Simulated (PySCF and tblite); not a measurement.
Values are calculated unless marked as measured or tabulated.
C₆H₆O₃, numbered as in [CH3:1][O:2][C:3](=[O:4])[c:5]1[cH:6][cH:7][cH:8][o:9]1. Conformers came from 90 starts (ETKDG and KDG, MMFF94s, GFN2-xTB); geometries are PBE0-D3(BJ)/def2-SVP. Weights use PBE0-D3(BJ)/pcSseg-1 (IEF-PCM, cyclohexane), starting guess atom energies plus GFN2-xTB zero-point and thermal terms (modes under about 100 cm⁻¹ blended into free rotors). Symmetry numbers and mirror images are counted. Conformers within 3 kcal/mol (GFN2-xTB free energy) were kept, 4 at most. GIAO shieldings: PBE0/pcSseg-1 (IEF-PCM, cyclohexane), starting guess atom. Shifts are against TMS (¹H), TMS (¹³C) at the same level. Run with PySCF (density fitting) and tblite.

Torsions listed: C1–O2–C3–O4, O2–C3–C5–O9.

```tsv
conformer	shape	point group	mirror pair	ΔE(DFT)	Δ(G−E) at 200 K	δ H6 (ppm)
1	-1°, 0°	Cs	no	0.00	0.00	7.61
2	0°, 180°	Cs	no	0.05	0.01	7.35
```

Energies in kcal/mol; the thermal term leaves out symmetry numbers and mirror images.

**Question.** Work out the weights at 200 K and the ¹H shift of H6 under fast exchange.

**Answer.** RT = 0.397 kcal/mol. Each conformer gets RT ln(σ/g), with σ the rotational symmetry number and g = 2 for a mirror pair: 1: σ = 1, g = 1, G = 0.00 + 0.00 + 0.00 = 0.00, 0.00 above the lowest, exp(−ΔG/RT) = 1.000; 2: σ = 1, g = 1, G = 0.05 + 0.01 + 0.00 = 0.06, 0.06 above the lowest, exp(−ΔG/RT) = 0.864. The sum is 1.864, so the weights are 53.7, 46.3 %. The averaged shift is 7.49 ppm. At 298.15 K it is 7.49 ppm. At 298.15 K the leading conformer alone gives 7.61 ppm and bare DFT energies give 7.49 ppm.

Run time: the calculation behind this (15 atoms in its input) took 41 s (wall time) on one thread of Arm Neoverse V2. The host was shared with other jobs, which can slow a run.
